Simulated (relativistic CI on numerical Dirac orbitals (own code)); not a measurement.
Energy levels of Sg⁸⁰⁺

These numbers are calculated, not measured: Dirac-Coulomb-Breit CI, separate exchange-only KLI orbitals for each configuration, model QED (radiative potential, 1s self-energy scaled to tabulated hydrogen-like ionisation energies), unscaled Slater integrals (own radial code, finite nucleus).

Configurations in the expansion (outside the closed core [Ne]): 3s²3p⁶3d⁸, 3s²3p⁵3d⁹, 3s²3p⁴3d¹⁰, 3s3p⁶3d⁹, 3p⁶3d¹⁰, 3s3p⁵3d¹⁰, 3s²3p⁶3d⁷4s, 3s²3p⁶3d⁷4p, 3s²3p⁴3d⁹4s, 3s²3p⁶3d⁷4d, 3s²3p⁵3d⁸4s, 3s²3p⁶3d⁷4f, 3s²3p⁴3d⁹4p, 3s²3p⁶3d⁶4s², 3s²3p⁵3d⁸4p, 3s²3p⁴3d⁹4d. Levels of other configurations are missing.

The lowest level is 3s²3p⁶3d⁸ ³F4, with 82 % of that term; Hund's rules for 3s²3p⁶3d⁸ give ³F with J = 4, in agreement.

```
No.  Configuration  Term  J  E (10³ cm⁻¹)    %  Next component (%)  Landé g                 jj configuration (%)
  1      3s²3p⁶3d⁸    ³F  4           0.0   82               18 ¹G    1.180                        3d5/2^4 (100)
  2      3s²3p⁶3d⁸    ¹D  2         123.0   48               44 ³P    1.169                        3d5/2^4 (100)
  3      3s²3p⁶3d⁸    ¹S  0         402.8   57               43 ³P                                 3d5/2^4 (100)
  4      3s²3p⁶3d⁸    ³F  3        2974.3  100                        1.057                3d3/2^3 3d5/2^5 (100)
  5      3s²3p⁶3d⁸    ³P  2        3101.3   51               27 ³F    1.137                3d3/2^3 3d5/2^5 (100)
  6      3s²3p⁶3d⁸    ¹G  4        3147.4   82               18 ³F    1.017                3d3/2^3 3d5/2^5 (100)
  7      3s²3p⁶3d⁸    ³P  1        3181.3  100                        1.477                3d3/2^3 3d5/2^5 (100)
  8      3s²3p⁶3d⁸    ³F  2        6040.8   65               29 ¹D    0.781                3d3/2^2 3d5/2^6 (100)
  9      3s²3p⁶3d⁸    ³P  0        6364.2   57               43 ¹S                         3d3/2^2 3d5/2^6 (100)
 10      3s²3p⁵3d⁹   ³F°  4        7761.8  100                        1.224                3p3/2^3 3d5/2^5 (100)
 11      3s²3p⁵3d⁹   ¹D°  2        7894.9   49              41 ³P°    1.175                3p3/2^3 3d5/2^5 (100)
 12      3s²3p⁵3d⁹   ³D°  3        8100.5   74              23 ¹F°    1.222                3p3/2^3 3d5/2^5 (100)
 13      3s²3p⁵3d⁹   ¹P°  1        8248.2   58              33 ³P°    1.092                3p3/2^3 3d5/2^5 (100)
 14      3s²3p⁵3d⁹   ³D°  2       10926.2   54              18 ³F°    1.046        3p3/2^3 3d3/2^3 3d5/2^6 (100)
 15      3s²3p⁵3d⁹   ³P°  0       11040.0  100                                     3p3/2^3 3d3/2^3 3d5/2^6 (100)
 16      3s²3p⁵3d⁹   ³F°  3       11041.5   54              42 ¹F°    1.031        3p3/2^3 3d3/2^3 3d5/2^6 (100)
 17      3s²3p⁵3d⁹   ³P°  1       11045.4   51              41 ³D°    1.021        3p3/2^3 3d3/2^3 3d5/2^6 (100)
 18     3s²3p⁴3d¹⁰    ³P  2       15950.8   67               33 ¹D    1.307                        3p3/2^2 (100)
 19     3s²3p⁴3d¹⁰    ¹S  0       16224.5   66               34 ³P                                 3p3/2^2 (100)
 20      3s²3p⁵3d⁹   ³P°  2       24236.2   48              36 ³D°    1.268          3p1/2 3p3/2^4 3d5/2^5 (100)
 21      3s²3p⁵3d⁹   ³F°  3       24308.3   42              35 ¹F°    1.081          3p1/2 3p3/2^4 3d5/2^5 (100)
 22      3s²3p⁵3d⁹   ³F°  2       26995.4   74              20 ¹D°    0.735  3p1/2 3p3/2^4 3d3/2^3 3d5/2^6 (100)
 23      3s²3p⁵3d⁹   ³D°  1       27453.1   49              34 ¹P°    0.811  3p1/2 3p3/2^4 3d3/2^3 3d5/2^6 (100)
 24       3s3p⁶3d⁹    ³D  3       27662.8  100                        1.305                     3s 3d5/2^5 (100)
 25       3s3p⁶3d⁹    ¹D  2       27829.1   55               44 ³D    1.052                      3s 3d5/2^5 (99)
 26    3s²3p⁶3d⁷4s    ⁵F  5       30137.3   52               41 ³G    1.264                     3d5/2^3 4s (100)
 27    3s²3p⁶3d⁷4s    ³F  4       30187.6   42               23 ¹G    1.102                     3d5/2^3 4s (100)
 28    3s²3p⁶3d⁷4s    ³P  2       30335.3   51               18 ³D    1.385                     3d5/2^3 4s (100)
 29    3s²3p⁶3d⁷4s    ¹P  1       30355.3   32               31 ³D    0.979                     3d5/2^3 4s (100)
 30    3s²3p⁶3d⁷4s    ³D  3       30437.2   53               21 ⁵P    1.318                     3d5/2^3 4s (100)
 31    3s²3p⁶3d⁷4s    ¹D  2       30467.4   32               22 ³D    1.048                     3d5/2^3 4s (100)
 32       3s3p⁶3d⁹    ³D  1       30684.3  100                        0.474             3s 3d3/2^3 3d5/2^6 (100)
 33       3s3p⁶3d⁹    ³D  2       30747.1   55               42 ¹D    1.066              3s 3d3/2^3 3d5/2^6 (97)
 34    3s²3p⁶3d⁷4p   ³F°  4       31600.0   34              27 ⁵D°    1.238                  3d5/2^3 4p1/2 (100)
 35    3s²3p⁶3d⁷4p   ³G°  5       31619.2   36              17 ³H°    1.130                  3d5/2^3 4p1/2 (100)
 36    3s²3p⁶3d⁷4p   ³P°  1       31788.7   30              22 ³D°    1.316                  3d5/2^3 4p1/2 (100)
 37    3s²3p⁶3d⁷4p   ³D°  2       31796.3   29              24 ³F°    1.048                  3d5/2^3 4p1/2 (100)
 38    3s²3p⁶3d⁷4p   ³P°  2       31893.4   29              27 ³D°    1.273                  3d5/2^3 4p1/2 (100)
 39    3s²3p⁶3d⁷4p   ³F°  3       31904.8   27              23 ³D°    1.094                  3d5/2^3 4p1/2 (100)
 40     3s²3p⁴3d¹⁰    ³P  1       32155.0  100                        1.476                  3p1/2 3p3/2^3 (100)
 41     3s²3p⁴3d¹⁰    ¹D  2       32330.9   65               31 ³P    1.127                   3p1/2 3p3/2^3 (96)
 42    3s²3p⁶3d⁷4s    ⁵F  4       33140.0   72               11 ¹G    1.252             3d3/2^3 3d5/2^4 4s (100)
 43    3s²3p⁶3d⁷4s    ³F  3       33173.3   45               33 ⁵F    1.048             3d3/2^3 3d5/2^4 4s (100)
 44    3s²3p⁶3d⁷4s    ⁵F  5       33204.3   41               27 ³H    1.189             3d3/2^3 3d5/2^4 4s (100)
 45    3s²3p⁶3d⁷4s    ³F  4       33240.3   40               37 ³H    1.014             3d3/2^3 3d5/2^4 4s (100)
```

Energies count from the lowest computed level; ° marks odd parity. Filled j subshells are mostly left out of the jj labels.

The mean weight of the leading LS term, summed over parents, in these 45 levels is 59 %, and that of the leading jj configuration (from the same eigenvectors) 100 %, so jj coupling describes them better and the LS labels are nominal.

At this charge energies of transitions that change n are usually good to better than 1 %, and those within a shell (Δn = 0) to a few per cent.

LS names give the leading component of a level, which can be under half, so a name can repeat, a term be missing and a line seem to break the LS rules.

Timing: the run behind this took 0.82 s of wall time on one thread (processor not recorded).
